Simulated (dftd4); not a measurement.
CH₃Be (SMILES [Be+][CH3]), charge +1, singlet, at a GFN2-xTB geometry (such geometries of metal compounds can be far from the true shape).

Here is a job for dftd4.
```
$ dftd4 mol.xyz --func wb97x --charge 1 --json dftd4.json --noedisp --property

# file mol.xyz
5

Be    -0.87759202    -0.53854405    -0.72562287
C      0.27844652     0.17087179     0.23022904
H      0.87946345    -0.51977720     0.85011061
H     -0.09394812     0.89853793     0.97473878
H      1.05417361     0.75018474    -0.30373214
```

Question: What does this run give for the partial charges in atom order, dispersion energy?

Answer: 
* **partial charges in atom order**: Be1 0.79, C2 -0.33, H3 0.18, H4 0.18, H5 0.18
* **dispersion energy**: -1.98 kcal/mol
